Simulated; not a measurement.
He+, configuration 1s0.75 2s0.25 (fractional occupations, a model configuration).

Method: scalar-relativistic Kohn-Sham, LDA (Slater exchange, Perdew-Wang correlation), spin-unpolarised, spherical densities, finite nucleus; Gaussian nuclear charge, rms radius 1.6755 fm; without spin polarisation the odd electron is poorly described; computed with a radial shooting solver on a logarithmic mesh with Libxc functionals.

Energy parts (Ry):
total: -3.10669
kinetic: 3.05489
electron-nucleus: -6.29618
Hartree: 0.83498
exchange-correlation: -0.70037

Orbitals (lengths in bohr, moments of r in powers of bohr):
orbital  occ.  eigenvalue (Ry)     <r>
1s       0.75         -3.12788  0.7709
2s       0.25         -0.56754   3.550

The highest occupied level is 2s at -7.722 eV. The density falls to 0.001 e/bohr^3 at r = 2.52 bohr. Summed over all electrons, <r^2> = 4.268 bohr^2, which gives a Langevin (diamagnetic) susceptibility term of -3.38 x 10^-6 cm^3/mol. The electron density at the nucleus is 1.906 e/bohr^3 (large components only).

Timing: the calculation behind this took 0.04 s of wall time on one thread (processor not recorded).
